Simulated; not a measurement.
Question: Valence configurations of No+ (all share [Rn]). Method: Dirac Kohn-Sham, PBEsol, spin-unpolarised, spherical densities, finite nucleus; open shells are shared between the two j in proportion to 2j + 1; Fermi nuclear charge, rms radius 5.9 fm (estimated from 0.836 A^(1/3) + 0.57 fm); computed with a radial shooting solver on a logarithmic mesh with Libxc functionals. Order these by energy: 5f13 6d1 7s1; 5f13.5 7s1.5; 5f13 6d0.5 7s1.5; 5f14 7s1; 5f14 6d1; 5f12.5 7s2 7p0.5; 5f12.5 7s1.5 7p1; 5f14 7s0.5 7p0.5; 5f13 7s2.

Answer: From the lowest, in eV above it: 5f14 7s1 0.000; 5f13.5 7s1.5 1.988; 5f14 7s0.5 7p0.5 2.279; 5f14 6d1 3.744; 5f13 7s2 5.129; 5f13 6d0.5 7s1.5 6.703; 5f13 6d1 7s1 8.322; 5f12.5 7s2 7p0.5 12.332; 5f12.5 7s1.5 7p1 15.203. NIST lists [Rn] 5f14 7s1 as the ground configuration; this level of theory agrees among the configurations tried. The energies are those of spherical spin-averaged densities, not of single terms.

Timing: 9 timed runs behind this needed 0.17 to 0.2 s of wall time each (median 0.19 s), on one thread (processor not recorded).
